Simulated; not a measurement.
Species: HGeOCl, charge 0, singlet. HGeOCl (SMILES [OH][Ge][Cl]).
B3LYP-D3(BJ)/def2-TZVP minimum from the program:
```xyz
4

Ge    -0.0001    -0.3276     0.5761
Cl     0.4170     1.3896    -0.7441
O     -0.7556    -1.3648    -0.6804
H     -1.0425    -2.2222    -0.3422
```

Total energies in def2-SVP, 18 correlated electrons, 20 frozen orbitals. Radicals and triplets start from unrestricted determinants; spin-orbit coupling is neglected. Cores are frozen in correlated methods (noble-gas shells, and filled d and f shells in the p block). No relativity.

```
method    program  energy (Eh)  minus CCSDT(Q) (mEh)
--------  -------  -----------  --------------------
HF        unnamed  -2609.90454                436.62
MP2       unnamed  -2610.30357                 37.59
CCSD      unnamed  -2610.32786                 13.30
CCSD(T)   unnamed  -2610.33898                  2.18
CCSDT(Q)  unnamed  -2610.34116                  0.00
```

Rough core times of the program's runs on a shared machine: CCSD(T) under 20 s, CCSDT(Q) 90 s.
